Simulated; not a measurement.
C10HCo3O9⁺, relaxed as a doublet with UKS PBE-D4/def2-SVP, starting from the PBE-D4/def2-SVP geometry of the neutral singlet. Force threshold 0.03 eV/Å.

Start:

```xyz
23

C     1.190    0.401    0.139
H     2.230    0.750    0.260
Co   -0.150    0.847   -1.137
C     0.892    1.985   -1.992
O     1.576    2.732   -2.552
C    -1.713    0.890   -2.033
O    -2.706    0.931   -2.621
C     0.350   -0.811   -2.042
O     0.493   -1.250   -3.118
Co    0.471   -1.335   -0.163
C     0.098   -1.365    1.754
O     0.111   -2.095    2.669
C     2.056   -2.112   -0.172
O     3.094   -2.621   -0.179
C    -0.705   -2.674   -0.437
O    -1.444   -3.543   -0.612
Co   -0.314    0.490    1.301
C     0.584    1.317    2.576
O     1.173    1.858    3.411
C    -0.878    2.029    0.238
O    -1.380    3.080    0.358
C    -1.982    0.303    1.957
O    -3.045    0.191    2.394
```

(1) Estimate the energy that the relaxation releases and the steps that it takes.

(2) Does the start keep its bonding and symmetry?

(3) Predict the relaxed structure.

Results:

(1) 7.1 kcal/mol, in 9 steps; 37 s on 2 threads of AMD EPYC 7R13 on a shared host and a share (18 GiB) of an NVIDIA H100 80GB HBM3. No frequencies were taken in this run, so the end may be a saddle point.

(2) By distances, no bond broke or formed. The bond that changes most is C1–Co3, from 1.90 to 1.97 Å (atoms count from 1). Point group C3v at the start, Cs at the end, both within 0.05 Å.

(3) 
```
atom    x (Å)    y (Å)    z (Å)
  C1   1.1929   0.3535   0.1986
  H2   2.2287   0.7291   0.2859
 Co3  -0.1997   0.8152  -1.1229
  C4   0.9281   1.9602  -1.9447
  O5   1.6483   2.6870  -2.4637
  C6  -1.6369   1.0758  -2.2190
  O7  -2.5155   1.2671  -2.9291
  C8   0.1756  -0.8852  -2.0752
  O9   0.2096  -1.3411  -3.1437
Co10   0.4924  -1.3246  -0.1970
 C11   0.0293  -1.3617   1.7127
 O12   0.0017  -2.0972   2.6145
 C13   2.1036  -2.1074  -0.1763
 O14   3.1406  -2.5997  -0.1770
 C15  -0.5595  -2.8134  -0.4405
 O16  -1.1882  -3.7611  -0.5808
Co17  -0.3047   0.5284   1.2898
 C18   0.6208   1.3416   2.5903
 O19   1.2166   1.8765   3.4130
 C20  -1.0609   1.9856   0.2288
 O21  -1.6526   2.9813   0.3254
 C22  -1.9353   0.3869   2.1284
 O23  -2.9349   0.3034   2.6824
```
Bond lengths (bridged metal pairs left out): 15 × C–Co 1.79 to 1.98 Å; 9 × C–O 1.15 to 1.16 Å; 3 × Co–Co 2.43 to 2.51 Å; 1 × C–H 1.11 Å.
